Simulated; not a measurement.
Pt(nbd)Cl2 (C₇H₈Cl₂Pt), relaxed as a singlet with RKS PBE-D4/def2-SVP, starting from the GFN2-xTB geometry. Force threshold 0.03 eV/Å.

In the def2 sets Pt takes a core potential; there is no spin–orbit coupling.

Start:

Cartesian coordinates in Å:
```
Pt -1.6823 0.5960 0.1504
C -0.5170 -0.9308 -0.8747
C -0.1191 0.3097 -1.3375
C 1.0391 0.7522 -0.4393
C 1.7047 -0.6039 -0.1521
C 0.3935 -1.2599 0.3114
C -0.0743 -0.2414 1.3546
C 0.3238 0.9991 0.8918
H -1.1076 -1.6637 -1.4057
H -0.3357 0.7431 -2.3035
H 1.6644 1.5573 -0.8125
H 2.1255 -1.0708 -1.0416
H 2.4579 -0.5527 0.6331
H 0.4271 -2.2984 0.6259
H -0.3581 -0.4975 2.3654
H 0.4142 1.9091 1.4677
Cl -2.8865 1.5802 1.7501
Cl -3.4696 0.6725 -1.1834
```

| step | energy (eV) | largest force component (eV/Å) | SCF passes |
| --- | --- | --- | --- |
| 1 | -35652.6736 | 1.377 | 23 |
| 2 | -35652.9179 | 0.457 | 29 |
| 3 | -35652.9385 | 0.089 | 22 |
| 4 (rejected) | -35652.9374 | 0.091 | 22 |
| 5 | -35652.9403 | 0.020 | 22 |

Force components are those of the run's own axes.

End:

```csv
atom,x (Å),y (Å),z (Å)
Pt1,-1.661,0.588,0.148
C2,-0.527,-0.944,-0.867
C3,-0.118,0.328,-1.341
C4,1.071,0.756,-0.447
C5,1.734,-0.614,-0.155
C6,0.417,-1.283,0.314
C7,-0.084,-0.256,1.359
C8,0.324,1.016,0.885
H9,-1.174,-1.663,-1.389
H10,-0.387,0.787,-2.303
H11,1.698,1.580,-0.826
H12,2.163,-1.090,-1.061
H13,2.502,-0.562,0.645
H14,0.440,-2.338,0.636
H15,-0.426,-0.499,2.375
H16,0.361,1.951,1.461
Cl17,-2.853,1.608,1.856
Cl18,-3.478,0.635,-1.291
```

By distances, no bond broke or formed. The bond that changes most is Pt1–Cl17, from 2.23 to 2.32 Å (atoms count from 1).

No frequencies were taken in this run, so the end may be a saddle point.

Hardware: 4 threads of Intel Xeon 6975P-C on a shared host. Wall time 14 s.
